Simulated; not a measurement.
The numbers below are computed, except where a source is named.
All-electron atom: the plutonium ion Pu60+ in [Ar] 3d10 4s2 4p4. Level of theory: scalar-relativistic Kohn-Sham, exchange-only LDA, spin-polarised, spherical densities, point nucleus; open shells are filled with parallel spins first (spin-orbit coupling, left out, can overturn this in heavy ions) (a radial shooting solver on a logarithmic mesh with Libxc functionals).

Normalised radial functions P(r) = r R(r), r in bohr:

| r | 4p up | 4p down |
|---|---|---|
| 0.001088 | 0.0161 | 0.0161 |
| 0.001373 | 0.0233 | 0.0233 |
| 0.001745 | 0.0340 | 0.0340 |
| 0.002218 | 0.0496 | 0.0496 |
| 0.002797 | 0.0712 | 0.0712 |
| 0.003556 | 0.1030 | 0.1031 |
| 0.004485 | 0.1463 | 0.1463 |
| 0.005701 | 0.2082 | 0.2082 |
| 0.00719 | 0.2890 | 0.2890 |
| 0.00914 | 0.3981 | 0.3982 |
| 0.01162 | 0.5343 | 0.5345 |
| 0.01465 | 0.6862 | 0.6864 |
| 0.01863 | 0.8461 | 0.8463 |
| 0.02349 | 0.9679 | 0.9682 |
| 0.02986 | 1.0001 | 1.0003 |
| 0.03796 | 0.8582 | 0.8583 |
| 0.04788 | 0.4910 | 0.4909 |
| 0.06086 | -0.1275 | -0.1279 |
| 0.07676 | -0.8254 | -0.8259 |
| 0.09758 | -1.3418 | -1.3421 |
| 0.124 | -1.2564 | -1.2558 |
| 0.1564 | -0.4130 | -0.4109 |
| 0.1989 | 0.9469 | 0.9497 |
| 0.2508 | 1.9965 | 1.9974 |
| 0.3188 | 2.1364 | 2.1348 |
| 0.4021 | 1.4422 | 1.4417 |
| 0.5111 | 0.5949 | 0.5961 |
| 0.6498 | 0.1400 | 0.1409 |
| 0.8195 | 0.0181 | 0.0184 |

4p up: eigenvalue -4055.4 eV, 2 radial nodes at r = 0.0582, 0.169 bohr, <r> = 0.293 bohr, 90 % of the charge inside 0.418 bohr. 4p down: eigenvalue -4043.6 eV, 2 radial nodes at r = 0.0582, 0.169 bohr, <r> = 0.293 bohr, 90 % of the charge inside 0.418 bohr.

Timing: the calculation behind this needed 0.18 s on one thread (processor not recorded).
